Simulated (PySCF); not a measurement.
Match each property card to its molecule.

Structures:
1. `[SiH3][C@@H]1CC[P@H]1=S`
2. `N#CSC1=CC=CO1`
3. `[SiH3]Oc1nncnc1[SiH3]`
4. `N#CCC(F)(F)F`

Card P (geometry GFN2-xTB):
- Rotational constants A, B, C: 2.785, 1.266, 0.936 GHz
- Static isotropic polarisability (CAM-B3LYP/def2-SVPD): 107.0 au
- Lowest singlet excitation (TDDFT CAM-B3LYP/def2-SVPD): 5.54 eV (224 nm, f = 0.001)
- Dipole moment (CAM-B3LYP/def2-SVPD): 4.54 D
- Isotropic shieldings of nuclei other than C and H, by class (GIAO PBE0/pcSseg-1): 419 (1 Si), 309 (1 P), 669 (1 S) ppm

Card Q (geometry GFN2-xTB):
* Rotational constants A, B, C: 3.965, 1.184, 1.120 GHz
* Static isotropic polarisability (CAM-B3LYP/def2-SVPD): 80.6 au
* Lowest singlet excitation (TDDFT CAM-B3LYP/def2-SVPD): 5.60 eV (221 nm, f = 0.001)
* Point group: C1
* Dipole moment (CAM-B3LYP/def2-SVPD): 4.26 D
* HOMO energy (CAM-B3LYP/def2-SVPD): -8.73 eV
* Lowest triplet excitation (Tamm–Dancoff) (TDA CAM-B3LYP/def2-SVPD): 3.85 eV

Card R (geometry GFN2-xTB):
* Rotational constants A, B, C: 5.252, 1.807, 1.775 GHz
* Static isotropic polarisability (wB97X-D/def2-SVPD): 42.0 au
* Lowest singlet excitation (TDDFT wB97X-D/def2-SVPD): 7.86 eV (158 nm, f = 0.000)
* Lowest triplet excitation (Tamm–Dancoff) (TDA wB97X-D/def2-SVPD): 6.58 eV
* Point group: Cs

Card S (geometry GFN2-xTB):
* Rotational constants A, B, C: 1.532, 1.070, 0.639 GHz
* Static isotropic polarisability (wB97X-D/def2-SVPD): 108.8 au
* Dipole moment (wB97X-D/def2-SVPD): 2.01 D
* 13C chemical shifts (computed TMS as zero) by class (GIAO PBE0/pcSseg-1): 173.1 (1 C), 160.2 (1 C), 159.2 (1 C) ppm
* Strongest line among the 8 lowest singlet transitions (TDDFT wB97X-D/def2-SVPD): S6 at 6.32 eV (196 nm, f = 0.143)
* HOMO energy (wB97X-D/def2-SVPD): -8.85 eV
* Isotropic shieldings of nuclei other than C and H, by class (GIAO PBE0/pcSseg-1): -155 (1 N), -131 (1 N), -105 (1 N), 214 (1 O), 386 (1 Si), 424 (1 Si) ppm

Each SMILES stands for a single optimised conformer of the isolated species, non-relativistic unless stated. Electronic properties by PySCF. NMR classes are plain means over equivalent atoms (diastereotopic ones count apart unless rotation or inversion swaps them), as if these changed places fast.

Which card belongs to which structure?

P = 1, Q = 2, R = 4, S = 3. What ties each card to its structure:
- 1 (card P), C3H9PSSi, monoisotopic mass 136.0 u, 6 heavy atoms: an asymmetric top with C = 0.936 GHz; polarisability 107.0 au for 72 electrons; dipole 4.54 D.
- 2 (card Q), C5H3NOS, monoisotopic mass 125.0 u, 8 heavy atoms: an asymmetric top with C = 1.120 GHz; polarisability 80.6 au for 64 electrons; dipole 4.26 D.
- 3 (card S), C3H7N3OSi2, monoisotopic mass 157.0 u, 9 heavy atoms: 3 C in 3 classes; the least shielded carbon (173.1 ppm) is an aromatic carbon bearing oxygen; an asymmetric top with C = 0.639 GHz, the lowest such constant on the cards; polarisability 108.8 au for 82 electrons; dipole 2.01 D.
- 4 (card R), C3H2F3N, monoisotopic mass 109.0 u, 7 heavy atoms: an asymmetric top with C = 1.775 GHz, the highest such constant on the cards; polarisability 42.0 au for 54 electrons.

Wall times: TDDFT CAM-B3LYP/def2-SVPD (2 runs, 11 to 15 atoms), 54 to 87 s each; TDDFT wB97X-D/def2-SVPD (2 runs, 9 to 16 atoms), 18 s to 2.2 min each; PBE0/pcSseg-1 NMR shielding (2 runs, 15 to 16 atoms), 71 to 89 s each. They ran on one thread of Arm Neoverse N1 (where recorded). The times give a sense of scale, and aren't a controlled comparison. Some hosts were shared with other jobs.
